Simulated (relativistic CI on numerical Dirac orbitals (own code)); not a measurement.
Energy levels of Cm⁹³⁺

Computed by Dirac-Coulomb-Breit CI, separate exchange-only KLI orbitals for each configuration, QED by a radiative potential, unscaled Slater integrals (own radial code, finite nucleus).

Configuration list (outside the closed core 1s2): 2s, 2p, 3s, 3p, 3d, 4s, 4p, 4d, 4f, 5s, 5p, 5d, 5f, 5g, 6s, 6p, 6d. Levels of other configurations are missing.

The lowest level is 2s ²S1/2, with 100 % of that term; Hund's rules for 2s give ²S with J = 1/2, in agreement.

```csv
No.,Configuration,Term,J,E (eV),%,Next component (%),Landé g,Lifetime (s)
1,2s,²S,1/2,0.0,100,,1.907,
2,2p,²P°,1/2,305.5,100,,0.570,5.37e-11
3,2p,²P°,3/2,5469.0,100,,1.269,7.08e-15
4,3s,²S,1/2,20941.0,100,,1.961,8.07e-16
5,3p,²P°,1/2,21018.7,100,,0.625,3.81e-16
6,3p,²P°,3/2,22563.3,100,,1.305,7.95e-16
7,3d,²D,3/2,22573.3,100,,0.770,1.67e-16
8,3d,²D,5/2,22954.3,100,,1.173,1.99e-16
9,4s,²S,1/2,28004.4,100,,1.980,1.25e-15
10,4p,²P°,1/2,28034.9,100,,0.644,6.70e-16
11,4p,²P°,3/2,28677.9,100,,1.318,1.24e-15
12,4d,²D,3/2,28682.4,100,,0.783,3.78e-16
13,4f,²F°,5/2,28844.5,100,,0.841,8.47e-16
14,4d,²D,5/2,28844.7,100,,1.185,4.58e-16
15,4f,²F°,7/2,28921.3,100,,1.128,8.99e-16
16,5s,²S,1/2,31171.5,100,,1.988,2.05e-15
17,5p,²P°,1/2,31186.4,100,,0.652,1.17e-15
18,5p,²P°,3/2,31511.3,100,,1.324,2.03e-15
19,5d,²D,3/2,31513.6,100,,0.789,7.19e-16
20,5f,²F°,5/2,31596.8,100,,0.847,1.61e-15
21,5d,²D,5/2,31596.8,100,,1.191,8.78e-16
22,5g,²G,7/2,31636.2,100,,0.879,2.87e-15
23,5f,²F°,7/2,31636.3,100,,1.134,1.71e-15
24,5g,²G,9/2,31659.4,100,,1.102,2.94e-15
25,6s,²S,1/2,32851.7,100,,1.993,3.26e-15
26,6p,²P°,1/2,32860.1,100,,0.656,1.91e-15
27,6p,²P°,3/2,33046.0,100,,1.327,3.21e-15
28,6d,²D,3/2,33047.4,100,,0.792,1.23e-15
29,6d,²D,5/2,33095.4,100,,1.194,1.50e-15
```

Energies count from the lowest computed level; ° marks odd parity; lifetimes are radiative, by E1, M1, E2, M2 decay to levels of this space only.

The mean weight of the leading LS term, summed over parents, in these 29 levels is 100 %, and that of the leading jj configuration (from the same eigenvectors) 100 %.

At this charge energies of transitions that change n are usually good to better than 1 %, and those within a shell (Δn = 0) to a few per cent.

Timing: the calculation behind this took 1.1 s (wall time) on one thread (processor not recorded).
